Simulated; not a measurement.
Reactions of `CC[SiH](O)P`.

Program: an electronic-structure code. Geometries: PBE0-D4/def2-TZVP. ΔE: electronic, gas phase. CCSD(T)/CBS adds triple-zeta CCSD(T) − MP2 to the extrapolated MP2 energy (def2 sets, frozen cores). This one scheme is used for every species, atoms too. Functionals use def2-TZVPP. B3LYP here is the variant with VWN-RPA as its local correlation; programs differ in this. Open shells (•) are unrestricted, without spin–orbit coupling. Spin–orbit coupling would lower the free atoms: a little for C, O, Si. Elements past krypton have def2 core potentials. For Sb outer-core shells are correlated without core-valence functions, so the limit isn't a true one: a few kJ/mol of doubt a bond, and 10 to 20 or more in all where bonds break to atoms. One conformer a species, not always the lowest.

```tsv
reaction	B3LYP-D4 (eV)	HF/CBS(def2) (eV)	B2PLYP (eV)
`CC[SiH](O)P` + `COC[SiH2]O` → `COC[SiH2]P` + `CC[SiH](O)O`	-0.30	-0.42	-0.35
`CC[SiH](O)P` + H₂ → `CC[SiH2]O` + PH₃	0.01	-0.35	-0.08
`CC[SiH](O)P` → `CCO[SiH2]P`	0.73	0.56	0.72
`CC[SiH](O)P` + `N=C(F)F` → `FC(F)=NP` + `CC[SiH2]O`	0.44	0.28	0.41
`CC[SiH](O)P` → 2 C• + 9 H• + O• + P• + Si•	51.79	38.12	51.10
`CC[SiH](O)P` + SiH₄ → `O[SiH]([SiH3])P` + `CC`	-0.07	-0.04	-0.06
`CC[SiH](O)P` + `[OH][SbH2]` → `P[O][SbH2]` + `CC[SiH2]O`	0.29	0.03	0.26
`CC[SiH](O)P` → `C[Si](C)(O)P`	-0.62	-0.58	-0.62
`CC[SiH](O)P` + H–F → `CC[SiH](O)F` + PH₃	-1.48	-1.84	-1.57
`CC[SiH](O)P` → `[CH2]` (triplet) + `C[SiH](O)P`	4.29	2.81	4.25
```

Problem. Give the CCSD(T)/CBS values in the same order. (Best estimate.)

Solution. Computed: -0.32, 0.03, 0.80, 0.51, 51.79, -0.03, 0.33, -0.62, -1.42, 4.37 eV.

Largest T1 diagnostic: 0.015, for `P[O][SbH2]`.

Wall-clock times of runs on species here (2 to 14 atoms): PBE0-D4/def2-TZVPP single point (20 runs), 0.05 to 4.2 s each; B3LYP-D4/def2-TZVPP single point (20 runs), 0.1 to 7 s each; PBE0-D4/def2-TZVP relaxation (20 runs), 0.15 to 66 s each; PBE0-D4/def2-TZVP vibrational analysis (15 runs), 0.15 s to 3.8 min each; CCSD(T)/def2-TZVPP single point (20 runs), 0.1 s to 14 min each. They ran on 2 to 4 threads of various AMD EPYC, Arm Neoverse and Intel Xeon processors (where recorded). Some hosts were shared with other jobs. The program was a development build.
